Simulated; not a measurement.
Md, configuration [Rn] 5f13 7s2 (the NIST ground configuration). Calculated with a radial shooting solver on a logarithmic mesh with Libxc functionals: Dirac Kohn-Sham, PBE, spin-unpolarised, spherical densities, point nucleus; open shells fill j = l - 1/2 first.

Spin-orbit splittings of the eigenvalues, e(l+1/2) - e(l-1/2), with zeta = 2 splitting/(2l+1) and mean radii in bohr:

shell,occ.,splitting (eV),zeta (eV),<r> j=l-1/2,<r> j=l+1/2
2p,6,6170,4113,0.03875,0.05031
3p,6,1457,971.0,0.1188,0.1395
3d,10,276.9,110.8,0.1196,0.1255
4p,6,397.2,264.8,0.2712,0.3103
4d,10,69.92,27.97,0.3037,0.3148
4f,14,19.54,5.582,0.2971,0.3024
5p,6,103.7,69.12,0.5725,0.6547
5d,10,15.23,6.092,0.7142,0.7423
5f,13,2.135,0.6099,1.071,1.121
6p,6,15.53,10.35,1.375,1.676

Timing: the run behind this took 0.35 s of wall time on one thread of Arm Neoverse N1. The host was shared with other jobs, which can slow a run.
